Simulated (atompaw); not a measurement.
## PBEsol PAW (atompaw) dataset for Ba, scalar-relativistic all-electron reference.

```json
{
 "Element": "Ba (Z = 56)",
 "Generator": "atompaw 4.2.0.5",
 "Type": "PAW",
 "Functional": "PBEsol",
 "Relativity": "scalar-relativistic",
 "Frozen core": "[Kr] 4d10",
 "Valence charge": "10",
 "Reference configuration": "5s2 5p6 5d0 6s1.75 6p0.25",
 "Partial waves": "5s (bound): rc 2.00 bohr; 6s (bound): rc 2.85 bohr; 5p (bound): rc 2.95 bohr; 6p (bound): rc 3.00 bohr; 5d (bound, empty): rc 3.00 bohr; 5d channel at 0.3 Ry: rc 3.00 bohr; 4f channel at 0.15 Ry: rc 3.00 bohr; 4f channel at 2.9 Ry: rc 3.00 bohr",
 "Local potential": "ultrasoft scheme with l = 4 at 0 Ry, radius 2.40 bohr",
 "Core correction": "smooth core density matched at 1.70 bohr",
 "Augmentation charge": "sinc compensation charge, radius 1.26 bohr; PAW radius 3.00 bohr; waves and projectors: custom polynom2 7 10 vanderbiltortho"
}
```

Q: Does the generator finish with these settings?

A: Yes, a potential is produced.

Q: Estimate the cutoffs (Ry, on a coarse ladder) from which the occupation-weighted sum of valence levels, in a spherical-Bessel basis at the reference potential, stays within 10 and 1 mRy of its value at 400 Ry.

A: 21 Ry and 45 Ry.

Q: Does the potential have ghost states?

A: No extra level below or beside the all-electron valence levels (s, p, d, f tested). The logarithmic derivative shows an extra or strongly shifted pseudo pole above the reference energy (s near 1.32 Ry).

Q: Is the overlap operator S = 1 + Σ q|β⟩⟨β| positive definite (Bessel basis up to 400 Ry)?

A: Yes: its lowest eigenvalue is 0.37 (s channel).

Q: Which valence shell sets the plane-wave cutoff?

A: 5p: its level needs 25 Ry to come within 1 mRy, against 12 Ry for 5s.

Time and hardware: the atompaw run behind this took 7.3 s of wall time on one thread (processor not recorded).
